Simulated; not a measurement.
The gradient vanishes at this geometry of C2H7AlO, reached from a start meant as Al(Me)2(OH).

```xyz
11

Al     0.2360    -0.1781     0.2370
C     -1.3359    -1.3139    -0.0407
H     -1.2829    -1.8598    -0.9859
H     -2.2695    -0.7451    -0.0384
H     -1.4132    -2.0562     0.7570
C      1.6179     0.4976     1.1832
H      0.7416     1.7984    -1.1018
H      2.2796     1.2749     0.7996
H     -0.6992     1.4399    -1.5987
O      0.1501     1.0632    -1.3317
H      1.9754     0.0791     2.1203
```
Charge 0, spin multiplicity 1.

**Question.** A frequency calculation with frozen-core MP2/def2-TZVP, restricted follows. What does it show?

**Answer.** Minimum. Harmonic wavenumbers (cm⁻¹): 82, 94, 136, 149, 169, 310 (the lowest ones). Another start of this set ends 78.3 kcal/mol lower at this level (the intended structure, SMILES [CH3][Al]([CH3])[OH]; C1).
